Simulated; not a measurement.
Reactions of C$_{4}$H$_{8}$Si (`C=C=C[SiH2]C`).

Calculated with an electronic-structure code (gas phase, PBE0-D4/def2-TZVP geometries, no zero-point term in ΔE). CCSD(T)/CBS adds triple-zeta CCSD(T) − MP2 to the extrapolated MP2 energy (def2 sets, frozen cores). This one scheme is used for every species. Elements past krypton have def2 core potentials. For Ge, Sn outer-core shells are correlated without core-valence functions, which leaves a few kJ/mol of doubt a bond. Scalar relativity is left out up to krypton. Each species was taken in one conformer, which may not be the lowest.

```tsv
reaction	MP2/CBS(def2) (eV)	CCSD(T)/CBS(def2) (eV)
`C=C=C[SiH2]C` + `F[CH2][SnH3]` → `C=C=C[SiH3]` + `[CH3][SnH2][CH2]F`	0.12	0.14
`C=C=C[SiH2]C` + CH₃OH → `C=C=COC` + `C[SiH3]`	0.90	0.83
`C=C=C[SiH2]C` → `CCC1=C[SiH2]1`	0.44	0.54
`C=C=C[SiH2]C` + `F[Si](F)(F)S` → `CS[Si](F)(F)F` + `C=C=C[SiH3]`	0.60	0.58
`C=C=C[SiH2]C` + `[OH][GeH2][SH]` → `C[SiH2][GeH2][OH]` + `C=C=CS`	1.22	1.15
`C=C=C[SiH2]C` + `CN([SiH3])[SiH](O)O` → `C=C=C[SiH2][SiH3]` + `CN(C)[SiH](O)O`	1.38	1.27
`C=C=C[SiH2]C` + `O[SiH2]F` → `C[SiH2][SiH2]O` + `C=C=CF`	3.18	2.95
`C=C=C[SiH2]C` + `BNC` → `BN(C)[SiH2]C` + `C=C=C`	-0.25	-0.26
`C=C=C[SiH2]C` + `CC=S` → `C[SiH2]C(C)=S` + `C=C=C`	0.17	0.15
`C=C=C[SiH2]C` + `O[BH][GeH3]` → `C[SiH2]BO` + `C=C=[CH][GeH3]`	0.36	0.34
```

Largest T1 diagnostic: 0.016, for `CC=S`.

Wall-clock times of runs on species here (6 to 15 atoms): PBE0-D4/def2-TZVP relaxation (27 runs), 2.9 s to 4 min each on 2 to 4 threads, plus one NVIDIA H100 GPU for 2 of the runs; PBE0-D4/def2-TZVP vibrational analysis (20 runs), 18 s to 5.6 min each on 2 to 4 threads. They ran on various AMD EPYC, Arm Neoverse and Intel Xeon processors (where recorded). Some hosts and some GPUs were shared with other jobs. The program was a development build.
